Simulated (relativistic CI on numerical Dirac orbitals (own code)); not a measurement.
## What each ingredient does to the levels of Ds⁷³⁺

Base calculation: Dirac-Coulomb-Breit CI, orbitals from a KLI potential per configuration, QED by a radiative potential, unscaled Slater integrals.

CI space (outside the closed core [Ar] 3d10): 4s²4p⁶4d, 4s²4p⁶4f, 4s²4p⁵4d², 4s²4p⁵4d4f, 4s4p⁶4d², 4s4p⁶4d4f, 4s²4p⁶5s, 4s²4p⁶5p, 4p⁶4d³, 4p⁵4d⁴, 4p⁵4d³4f, 4s4p⁶4f², 4s4p⁵4f³, 4p⁶4f³. Double excitations out of closed p, d and f shells are left out; levels of such configurations are missing from the list, as are those of other unlisted configurations, and high levels can miss mixing partners.

The lowest level and the first level of each name with at least 55 % of one term (blank where a level has no safe partner in the second run):

| Level | Base (eV) | Shift (eV) |
| --- | --- | --- |
| 4s²4p⁶4d ²D3/2 | 0.000 | 0.000 |
| 4s²4p⁶4d ²D5/2 | 149.812 | +0.011 |
| 4s²4p⁵4d² ⁴D°1/2 | 296.516 | +1.247 |
| 4s²4p⁵4d² ⁴G°9/2 | 441.195 | +1.261 |
| 4s²4p⁵4d² ²H°11/2 | 449.216 | +0.436 |
| 4s²4p⁵4d² ²G°9/2 | 463.401 | -0.964 |
| 4s²4p⁵4d² ²P°1/2 | 495.081 | -4.228 |
| 4s²4p⁶4f ²F°5/2 | 524.181 | -4.349 |
| 4s²4p⁶4f ²F°7/2 | 544.402 | +0.515 |
| 4s²4p⁵4d² ⁴G°11/2 | 590.169 | +1.099 |
| 4s²4p⁵4d4f ⁴G5/2 | 771.984 | +3.067 |
| 4s²4p⁵4d4f ⁴D1/2 | 789.988 | +1.311 |

At this charge energies of transitions that change n are usually good to better than 1 %, and those within a shell (Δn = 0) to a few per cent.

(1) One thing was changed in a second run, which moved the levels as shown. Which?
A. Breit term removed
B. only the first 3 configurations
C. non-relativistic limit
D. QED terms removed
E. configuration mixing switched off
F. valence Slater integrals scaled by 0.9

Results:

(1) F. Valence Slater integrals scaled by 0.9. Scaling acts on the splittings between terms and on the mixing, and leaves the fine structure of pure LS terms nearly alone; in jj coupling it moves the levels of one term differently.

LS names give the leading component of a level, which can be under half, so a name can repeat, a term be missing and a line seem to break the LS rules.

Two timed runs behind this took 2.5 s of wall time each, on one thread of Arm Neoverse N1. The hosts were shared with other jobs.
